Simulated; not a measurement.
Reactions of ClFH4OSi2 (`F[SiH](Cl)O[SiH3]`).

Gas-phase electronic energies from the program, PBE0-D4/def2-TZVP geometries. CCSD(T)/CBS adds triple-zeta CCSD(T) − MP2 to the extrapolated MP2 energy (def2 sets, frozen cores). This one scheme is used for every species. Elements past krypton have def2 core potentials. For I outer-core shells are correlated without core-valence functions, which leaves a few kJ/mol of doubt a bond. Each species was taken in one conformer, which may not be the lowest.

Q: Order these by ΔE at CCSD(T)/CBS, lowest first. (Best estimate.)
A. `F[SiH](Cl)O[SiH3]` + `CO[SiH](C)O` → `CO[SiH](Cl)O[SiH3]` + `C[SiH](O)F`
B. `F[SiH](Cl)O[SiH3]` → `F[Si]Cl` + silanol
C. `F[SiH](Cl)O[SiH3]` + `O[Si@H](Cl)[Si@@H](O)F` → `O[SiH](F)[SiH3]` + `O[Si@@H](Cl)O[Si@H](F)Cl`
D. `F[SiH](Cl)O[SiH3]` + `CCO[SiH3]` → `[SiH3]O[SiH](Cl)O[SiH3]` + `CCF`
E. `F[SiH](Cl)O[SiH3]` + H–F → `F[SiH](F)O[SiH3]` + HCl
F. `F[SiH](Cl)O[SiH3]` + HI → `F[SiH](Cl)I` + silanol
G. `F[SiH](Cl)O[SiH3]` + NH₃ → `N[SiH](Cl)O[SiH3]` + H–F

A: E (-51.2 kJ/mol), C (-37.7 kJ/mol), A (-8.1 kJ/mol), D (+15.7 kJ/mol), F (+54.9 kJ/mol), G (+83.5 kJ/mol), B (+284.1 kJ/mol).

Largest T1 diagnostic: 0.014, for `F[Si]Cl`.

Wall-clock times of runs on species here: PBE0-D4/def2-TZVP vibrational analysis (15 runs), 1.2 s to 5 min each. They ran on 2 to 4 threads of various AMD EPYC, Arm Neoverse and Intel Xeon processors (where recorded), plus one NVIDIA H100 GPU for one of the runs. Some shared hosts and GPUs; development build.
